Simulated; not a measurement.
C3H10BN, SMILES `CCCBN`. The species carries charge 0 and has multiplicity 1. Geometry: relaxed with PBE0-D4/def2-TZVP. It is one conformer, not always the lowest.

```xyz
15

C    -1.449    1.417   -0.229
C    -1.297   -0.083   -0.042
C     0.057   -0.622   -0.517
B     1.297   -0.188    0.350
N     2.311   -1.088    0.662
H    -1.361    1.688   -1.285
H    -2.424    1.765    0.122
H    -0.681    1.970    0.316
H    -2.102   -0.592   -0.583
H    -1.443   -0.335    1.015
H     0.229   -0.260   -1.543
H     0.013   -1.715   -0.598
H     1.423    0.932    0.770
H     2.303   -2.050    0.364
H     3.124   -0.839    1.196
```

(1) What is the dipole moment at PBE/def2-TZVPP? (Estimate.)

(2) And with r2SCAN, B3LYP, ωB97M-V? (Estimate.)

(3) Give the Mulliken charges with PBE, B3LYP, r2SCAN in def2-TZVPP. (Estimate.)

Answers

(1) Computed: 1.73 D, with components (1.12, -1.31, 0.20) D in this frame, pointing from negative to positive charge.

(2) The program gave: r2SCAN 1.68 D, B3LYP 1.66 D, ωB97M-V 1.68 D.

(3) Computed: 
| atom | PBE | B3LYP | r2SCAN |
| --- | --- | --- | --- |
| C1 | -0.25 | -0.24 | -0.15 |
| C2 | -0.08 | -0.08 | 0.02 |
| C3 | -0.17 | -0.16 | -0.12 |
| B4 | 0.01 | 0.02 | 0.08 |
| N5 | -0.26 | -0.27 | -0.31 |
| H6 | 0.07 | 0.07 | 0.03 |
| H7 | 0.07 | 0.08 | 0.04 |
| H8 | 0.08 | 0.08 | 0.05 |
| H9 | 0.06 | 0.06 | 0.01 |
| H10 | 0.05 | 0.05 | 0.01 |
| H11 | 0.06 | 0.06 | 0.04 |
| H12 | 0.04 | 0.04 | 0.01 |
| H13 | -0.03 | -0.01 | -0.04 |
| H14 | 0.16 | 0.15 | 0.16 |
| H15 | 0.18 | 0.16 | 0.18 |

B3LYP here is the variant with VWN-RPA as its local correlation; programs differ in this.

Wall-clock times of runs on this molecule (15 atoms): PBE0-D4/def2-TZVPP single point, 2.5 s; wB97M-V/def2-TZVPP single point, 10 s; PBE0-D4/def2-TZVP relaxation, 37 s. They ran on 4 threads of Arm Neoverse V2. The hosts were shared with other jobs. The program was a development build.
